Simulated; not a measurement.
Reactions of AlH6OPSi (`O[P]([AlH2])[SiH3]`).

Isolated molecules relaxed with PBE0-D4/def2-TZVP; ΔE leaves out vibrations. CCSD(T)/CBS is the MP2 limit (def2-TZVPP, def2-QZVPP) plus CCSD(T) − MP2 in def2-TZVPP, frozen cores. This one scheme is used for every species, atoms too. Open shells (•) are unrestricted, without spin–orbit coupling. Spin–orbit coupling would lower the free atoms: a little for Al, O, Si. For Se outer-core shells are correlated without core-valence functions, so the limit isn't a true one: a few kJ/mol of doubt a bond, and 10 to 20 or more in all where bonds break to atoms. Scalar relativity is left out up to krypton. One conformer a species, not always the lowest. Close contacts that the SMILES don't draw, and that count in the energies: Cl···Al 2.56 Å in `[AlH2][SiH]([SiH3])CCl`.

Order these by ΔE at CCSD(T)/CBS, lowest first. (An estimate is asked.)
A. `O[P]([AlH2])[SiH3]` + `C=CCO` → `C=CC[O][AlH2]` + `OP[SiH3]`
B. `O[P]([AlH2])[SiH3]` + `C1O[SiH2][SiH2]1` → `[AlH2][CH]1O[SiH2][SiH2]1` + `OP[SiH3]`
C. `O[P]([AlH2])[SiH3]` → Al• + 6 H• + O• + P• + Si•
D. `O[P]([AlH2])[SiH3]` + `C[SeH]` → `C[Se][AlH2]` + `OP[SiH3]`
E. `O[P]([AlH2])[SiH3]` + `[NH2][AlH2]` → `[AlH2][NH][AlH2]` + `OP[SiH3]`
F. `O[P]([AlH2])[SiH3]` + `[SiH3][SiH2]CCl` → `[AlH2][SiH]([SiH3])CCl` + `OP[SiH3]`
G. `O[P]([AlH2])[SiH3]` + SiH₄ → `OP([SiH3])[SiH3]` + `[AlH3]`

A (-92.5 kJ/mol), D (-80.8 kJ/mol), E (-54.7 kJ/mol), F (+13.6 kJ/mol), G (+30.8 kJ/mol), B (+46.8 kJ/mol), C (+2848.2 kJ/mol).

Largest T1 diagnostic: 0.018, for Al•.

Wall-clock times of runs on species here (4 to 13 atoms): PBE0-D4/def2-TZVPP single point (15 runs), 0.35 to 7 s each; MP2/def2-QZVPP single point (11 runs), 9.5 to 44 s each; PBE0-D4/def2-TZVP relaxation (15 runs), 1.1 to 71 s each; PBE0-D4/def2-TZVP vibrational analysis (11 runs), 6 s to 3.7 min each. They ran on 2 to 4 threads of various AMD EPYC, Arm Neoverse and Intel Xeon processors (where recorded). Some hosts were shared, so the times are rough. The program was a development build.
